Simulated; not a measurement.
The numbers below are computed, except where a source is named.
Species: Sn2+. Configuration: [Kr] 4d10 5s2 (the NIST ground configuration).

Code: a radial shooting solver on a logarithmic mesh with Libxc functionals. Model: scalar-relativistic Kohn-Sham, revPBE, spin-polarised, spherical densities, finite nucleus; Fermi nuclear charge, rms radius 4.6519 fm.

Energy parts (eV):
| part | energy |
|---|---|
| total | -168071.594 |
| kinetic | 175473.024 |
| electron-nucleus | -405582.103 |
| Hartree | 66515.629 |
| exchange-correlation | -4478.145 |

Orbitals (lengths in bohr, moments of r in powers of bohr; <r^-3> diverges for s and p1/2; r(90%) holds 90 % of the orbital's charge):
| orbital | occ. | eigenvalue (eV) | <1/r> | r(90%) | <r^-3> | <r^4> |
|---|---|---|---|---|---|---|
| 1s | 2 | -29031.16 | 53.08 | 0.0522 | - | 3.406e-06 |
| 2s | 2 | -4397.589 | 12.11 | 0.194 | - | 0.0005924 |
| 2p | 6 | -3949.309 | 11.65 | 0.178 | 4696 | 0.0004262 |
| 3s | 2 | -862.7570 | 4.302 | 0.499 | - | 0.02643 |
| 3p | 6 | -716.2612 | 4.096 | 0.507 | 869.6 | 0.02798 |
| 3d | 10 | -490.8511 | 3.865 | 0.496 | 119.6 | 0.02548 |
| 4s | 2 | -151.3535 | 1.694 | 1.18 | - | 0.8563 |
| 4p | 6 | -107.1222 | 1.537 | 1.30 | 156.2 | 1.246 |
| 4d | 10 | -43.1662 | 1.222 | 1.69 | 14.65 | 3.608 |
| 5s | 2 | -25.9515 | 0.5812 | 3.23 | - | 46.39 |
| 5p | 0 | -17.6635 | 0.4732 | 3.96 | 14.46 | 103.4 |

The highest occupied level is 5s at -25.951 eV. The density falls to 0.001 e/bohr^3 at r = 3.69 bohr.

Cost: the run behind this took 0.23 s (wall time) on one thread (processor not recorded).
